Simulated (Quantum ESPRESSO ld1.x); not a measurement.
Problem. Am16+, 79 electrons, occupied as [Xe] 4f14 5d10 6s1. Calculated with ld1.x of Quantum ESPRESSO 7.5: scalar-relativistic Kohn-Sham, LDA (Slater exchange, VWN5 correlation), spin-polarised, spherical densities, point nucleus; open shells are filled with parallel spins first. Some entries of the table are withheld. Estimate them.

orbital,occ.,eigenvalue (Ry),<1/r> (bohr^-1),<r> (bohr)
1s up,1,-9251.49,130.6,0.01299
1s down,1,-9251.48,130.6,0.01299
2s up,1,-1769.37,30.77,0.05455
2s down,1,-1769.37,30.77,0.05455
2p up,3,-1455.82,25.16,0.05133
2p down,3,-1455.81,25.16,0.05133
3s up,1,-467.923,11.30,0.1408
3s down,1,-467.917,11.30,0.1408
3p up,3,-381.634,9.735,0.1459
3p down,3,-381.629,9.735,0.1459
3d up,5,-310.762,8.999,0.1329
3d down,5,-310.756,8.999,0.1329
4s up,1,-137.616,4.947,0.3037
4s down,1,-137.608,4.947,0.3037
4p up,3,-109.444,4.309,0.3286
4p down,3,-109.435,4.310,0.3286
4d up,5,-82.5117,3.896,0.3399
4d down,5,-82.5022,3.896,0.3399
4f up,7,-54.4621,3.562,0.3322
4f down,7,-54.4525,3.562,0.3322
5s up,1,-47.4000,2.289,0.6177
5s down,1,-47.3803,2.289,0.6175
5p up,3,-38.2892,1.984,0.6900
5p down,3,-38.2625,1.985,0.6894
5d up,5,-28.9490,1.707,0.7784
5d down,5,-28.9062,1.710,0.7769
6s up,1,-22.1390,(1),1.164
6s down,0,-22.0108,(2),1.162

Solution. 
(1) 6s up <1/r> (bohr^-1): 1.170
(2) 6s down <1/r> (bohr^-1): 1.173

The calculation behind this needed 1.1 s (wall time) on one thread (processor not recorded).
